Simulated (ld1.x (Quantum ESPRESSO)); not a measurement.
cobalt: PAW pseudisation with Wu–Cohen, scalar-relativistic reference atom.

```
Element                 : Co (Z = 27)
Generator               : ld1.x (Quantum ESPRESSO) 7.5
Type                    : PAW
Functional              : Wu–Cohen
Relativity              : scalar-relativistic
Frozen core             : [Ar]
Valence charge          : 9
Reference configuration : 3d7 4s1.5 4p0.5
Partial waves           : 4s (bound): rcut 2.35, rcutus 2.65 bohr; 4s channel at 1.55 Ry: rcut 2.35, rcutus 2.65 bohr; 4p (bound): rcut 2.40, rcutus 2.70 bohr; 4p channel at 0.2 Ry: rcut 2.40, rcutus 2.70 bohr; 3d (bound): rcut 0.90, rcutus 1.20 bohr; 3d channel at 2 Ry: rcut 0.90, rcutus 1.20 bohr
Local potential         : all-electron potential smoothed inside 1.40 bohr (lloc = -1)
Core correction         : a·sin(br)/r model core inside 1.20 bohr
Augmentation charge     : PSQ, inside the norm-conserving radii
```

All-electron outer shells of the reference configuration (Wu–Cohen, scalar-relativistic, ld1.x):

```json
{"shell": "3s", "level (eV)": "-103.15", "outermost node (bohr)": "0.31", "outermost maximum (bohr)": "0.66"}
{"shell": "3p", "level (eV)": "-66.53", "outermost node (bohr)": "0.28", "outermost maximum (bohr)": "0.68"}
{"shell": "3d", "level (eV)": "-9.18", "outermost node (bohr)": "–", "outermost maximum (bohr)": "0.66"}
{"shell": "4s", "level (eV)": "-6.12", "outermost node (bohr)": "0.96", "outermost maximum (bohr)": "2.29"}
{"shell": "4p", "level (eV)": "-1.69", "outermost node (bohr)": "1.05", "outermost maximum (bohr)": "3.13"}
```

Calculated quality:

- Cutoffs needed: 80 Ry and 140 Ry (the cutoffs (Ry, on a coarse ladder) from which the occupation-weighted sum of valence levels, in a spherical-Bessel basis at the reference potential, stays within 10 and 1 mRy of its value at 400 Ry)
- Ghost test: ghost state, extra bound levels that the all-electron valence spectrum of the same l lacks: s at -20.3 eV; a true bound ghost makes a file unfit for plane-wave use (spherical-Bessel basis up to 400 Ry, 20 bohr box)
- Largest excitation error: -245 meV (all-electron minus pseudo) for 3d6 4s0 4p0, out of 7 test configurations
- Lowest eigenvalue of the overlap operator: 0.29 (s channel)
- Density cutoff estimated by the generator: 503 Ry

Generation and tests took about 3.1 s on one core of a shared server CPU.
